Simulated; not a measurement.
Numerical settings for the thorium ion Th2+, [Rn] 5f1 6d1. All-electron calculation, scalar-relativistic Kohn-Sham, SCAN, spin-polarised, spherical densities, finite nucleus; open shells are filled with parallel spins first (spin-orbit coupling, left out, can overturn this in heavy ions); meta-GGA in the generalised Kohn-Sham scheme; Fermi nuclear charge, rms radius 5.7848 fm. Program: a radial shooting solver on a logarithmic mesh with Libxc functionals. The defaults (mesh step 0.008 in ln r, mesh end at 40 bohr or more with all orbitals vanishing there, Anderson mixing 0.5 over 9 steps, residual threshold near 1e-9 with the energy settled to 1e-9 hartree or 1e-11 of itself, here a cap of 52 iterations) give E = -26436.837 hartree and 5f at -13.825 eV in 15 iterations. Run on one thread of a shared host, so times are rough (Intel(R) Xeon(R) Platinum 8488C): 0.36 s of CPU time, 0.36 s wall, 15 iterations on 2299 mesh points. Changes against that run (0 stands for a change within the tolerance of the run):

[
 {"setting": "mesh step in ln r 0.02", "iterations": "14", "converged": "yes", "E (mhartree)": "+4.45", "e(5f) (meV)": "-2", "CPU (s)": "0.15"},
 {"setting": "mesh step in ln r 0.005", "iterations": "17", "converged": "yes", "E (mhartree)": "+0.157", "e(5f) (meV)": "-0.0144", "CPU (s)": "0.6"},
 {"setting": "mesh step in ln r 0.012", "iterations": "14", "converged": "yes", "E (mhartree)": "+0.086", "e(5f) (meV)": "+0.355", "CPU (s)": "0.23"},
 {"setting": "mesh end (bohr) 5", "iterations": "15", "converged": "yes", "E (mhartree)": "+46.3", "e(5f) (meV)": "+963", "CPU (s)": "0.33"},
 {"setting": "mesh end (bohr) 1", "iterations": "12", "converged": "level above zero", "E (mhartree)": "+4.38e+05", "e(5f) (meV)": "+5.61e+05", "CPU (s)": "0.3"},
 {"setting": "residual threshold 1e-16", "iterations": "52", "converged": "no", "E (mhartree)": "0", "e(5f) (meV)": "+0.00337", "CPU (s)": "0.68"},
 {"setting": "residual threshold 1e-05", "iterations": "13", "converged": "yes", "E (mhartree)": "0", "e(5f) (meV)": "+0.109", "CPU (s)": "0.32"},
 {"setting": "mixing 2.5", "iterations": "18", "converged": "yes", "E (mhartree)": "0", "e(5f) (meV)": "-0.00785", "CPU (s)": "0.42"},
 {"setting": "linear mixing, mixing 0.2", "iterations": "52", "converged": "no", "E (mhartree)": "+0.0219", "e(5f) (meV)": "+0.149", "CPU (s)": "1.1"},
 {"setting": "linear mixing, mixing 1", "iterations": "52", "converged": "no", "E (mhartree)": "+1.11e+04", "e(5f) (meV)": "+1.01e+04", "CPU (s)": "2"},
 {"setting": "mixing history 3", "iterations": "18", "converged": "yes", "E (mhartree)": "0", "e(5f) (meV)": "+0.0083", "CPU (s)": "0.46"},
 {"setting": "iteration cap 5", "iterations": "5", "converged": "no", "E (mhartree)": "+21.8", "e(5f) (meV)": "+14.3", "CPU (s)": "0.17"}
]

Settled on a wrong energy, with an occupied level pushed above zero by the early mesh end: mesh end (bohr) 1 (+438 hartree). Apart from these: settings that end as converged yet miss the energy by more than 1 mhartree: mesh step in ln r 0.02 (+0.00445 hartree); mesh end (bohr) 5 (+0.0463 hartree). A mesh that ends early acts as a hard wall.
